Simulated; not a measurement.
Coulomb parameter of the 5f shell of neutral neptunium in the model configuration [Rn] 5f3.5 6d1.5 7s2, as a second difference U = [E(n + 0.25) + E(n - 0.25) - 2 E(n)] / (0.25)^2 with all orbitals relaxed. "Bare": the charge of the atom changes with n. "Screened": the 6d shell takes up the change at fixed total charge, which measures U(5f,5f) + U(6d,6d) - 2 U(5f,6d). Method: Dirac Kohn-Sham, PBE, spin-unpolarised, spherical densities, point nucleus; open shells are shared between the two j in proportion to 2j + 1; computed with a radial shooting solver on a logarithmic mesh with Libxc functionals.

start: configuration [Rn] 5f3.5 6d1.5 7s2; E - E(n) (eV) 0.000
bare +0.25: configuration [Rn] 5f3.75 6d1.5 7s2; E - E(n) (eV) -1.126
bare -0.25: configuration [Rn] 5f3.25 6d1.5 7s2; E - E(n) (eV) 1.739
screened +0.25: configuration [Rn] 5f3.75 6d1.25 7s2; E - E(n) (eV) -0.679
screened -0.25: configuration [Rn] 5f3.25 6d1.75 7s2; E - E(n) (eV) 0.828

U(bare) = 9.800 eV, U(screened by 6d) = 2.381 eV, against the Slater integral F0(5f,5f) = 17.926 eV with frozen orbitals. The step up makes a negative ion, whose loosely bound charge lowers the bare value.

Cost: 5 timed runs behind this took 0.18 s of wall time each, on one thread (processor not recorded).
